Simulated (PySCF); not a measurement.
Dipole response of Rn⁴⁹⁺ (radon, charge +49)

[Kr] 4d1, 2D determinant. Computed with PySCF 2.14 in an even-tempered Gaussian basis (17 s from 6.1 bohr⁻², ratio 2.5; 11 p from 8 bohr⁻², ratio 2.5; 8 d from 8 bohr⁻², ratio 2.5; 4 f from 32 bohr⁻², ratio 2.7; 3 g from 49 bohr⁻², ratio 2.7), with the non-relativistic Hamiltonian (point nucleus). Coupled (time-dependent) response in atomic units; α is the mean over directions.

```json
{"method": "UHF", "mean α (bohr³)": "0.03026", "α xx, yy, zz": "0.02934, 0.02934, 0.03210", "C₆ (like pair)": "0.007205", "S(−4)": "0.0003829"}
{"method": "PBE0", "mean α (bohr³)": "0.03021", "α xx, yy, zz": "0.02930, 0.02930, 0.03203", "C₆ (like pair)": "0.007162", "S(−4)": "0.0003859"}
```

S(−4) is the Cauchy moment in α(ω) = α(0) + S(−4) ω² + …

Spin-orbit coupling is absent.

α(iu) at PBE0:

```json
{"u (hartree)": "0", "α(iu) (bohr³)": "0.03021"}
{"u (hartree)": "1.00", "α(iu) (bohr³)": "0.02983"}
{"u (hartree)": "2.00", "α(iu) (bohr³)": "0.02875"}
{"u (hartree)": "4.00", "α(iu) (bohr³)": "0.02520"}
{"u (hartree)": "6.00", "α(iu) (bohr³)": "0.02108"}
{"u (hartree)": "8.00", "α(iu) (bohr³)": "0.01738"}
{"u (hartree)": "10.0", "α(iu) (bohr³)": "0.01441"}
{"u (hartree)": "15.0", "α(iu) (bohr³)": "0.009639"}
{"u (hartree)": "20.0", "α(iu) (bohr³)": "0.007117"}
{"u (hartree)": "30.0", "α(iu) (bohr³)": "0.004703"}
{"u (hartree)": "50.0", "α(iu) (bohr³)": "0.002853"}
```

A single London oscillator, α(iu) = α/(1 + u²/ω²), gives C₆ = (3/4) ω α². Matching the computed C₆ needs ω = 4 × 0.007162 / (3 × 0.03021²) = 10.5 hartree.

For an ion, C₆ is the dispersion term alone; charge-induced terms of lower order in 1/R come first.

The components differ because the open shell of this determinant is not spherical; for a pure term their mean is the scalar polarisability.

A non-relativistic calculation at this Z misses sizeable relativistic shifts. Spin-orbit coupling, absent here, splits the open shell strongly.
